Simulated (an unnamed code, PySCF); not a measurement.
Stretching the Ga1–H2 bond in FGaH4O (SMILES O.[F][GaH2]) (multiplicity 1 held, fragments rigid). Energies count from the point at 1.557 Å.
Geometry at that point (charge 0, multiplicity 1):
```xyz
7

Ga     0.3546    -0.4193    -0.0457
H      0.6278    -1.1926     1.2783
H      1.2666    -0.1870    -1.2956
F     -1.4140    -0.2832    -0.4327
O      0.0384     1.6280     0.6115
H     -0.9085     1.5997     0.3859
H      0.4416     2.3020     0.0500
```

R- and RO- levels are restricted; in cc, def2 and unpolarised 6-31G sets they are followed outwards from rest. U- levels take the lowest unrestricted solution at each point, which mixes spins at long bonds. Levels need not reach the same state.

Frozen-core correlation. Filled d and f shells under p-block atoms count as core. Rows in LANL2DZ carry no dispersion term and start afresh at each structure. LANL2DZ brings its own core potentials from Na on.

Codes used: unnamed code; PySCF for LANL2DZ rows. Values without a source in brackets are computed.

| level | energy at R = 4.984 Å (kcal/mol) |
|---|---|
| U-HF/LANL2DZ | 66.62 |
| R-HF/cc-pVTZ | 155.90 |
| R-PBE/cc-pVTZ | 105.83 |
| U-PBE/cc-pVTZ | 81.72 |
| R-wB97X-V/cc-pVTZ | 146.03 |
| U-wB97X-V/cc-pVTZ | 88.12 |
| R-SCS-MP2/cc-pVTZ | (withheld) |
| R-CCSD/cc-pVTZ | 94.13 |
| U-CCSD/cc-pVTZ | (withheld) |

Question: What belongs in the gaps?

Answer: 
- R-SCS-MP2/cc-pVTZ, energy at R = 4.984 Å (kcal/mol): 112.35
- U-CCSD/cc-pVTZ, energy at R = 4.984 Å (kcal/mol): 85.94

With the bond this far stretched, R-CCSD ends too high (94.13 kcal/mol against 85.94 for U-CCSD), as do the other restricted levels: this is a failure of these methods on a closed-shell reference, not the bond's true energy.

Doubts at one or more of the structures used: a spin-contaminated determinant (U-HF/LANL2DZ, U-PBE/cc-pVTZ, U-wB97X-V/cc-pVTZ, U-CCSD/cc-pVTZ); a restricted determinant that unrestricted orbitals would lower (R-HF/cc-pVTZ, R-PBE/cc-pVTZ, R-wB97X-V/cc-pVTZ, R-SCS-MP2/cc-pVTZ, R-CCSD/cc-pVTZ); other coupled-cluster roots lie near (R-CCSD/cc-pVTZ); T1 above 0.05 (R-CCSD/cc-pVTZ).
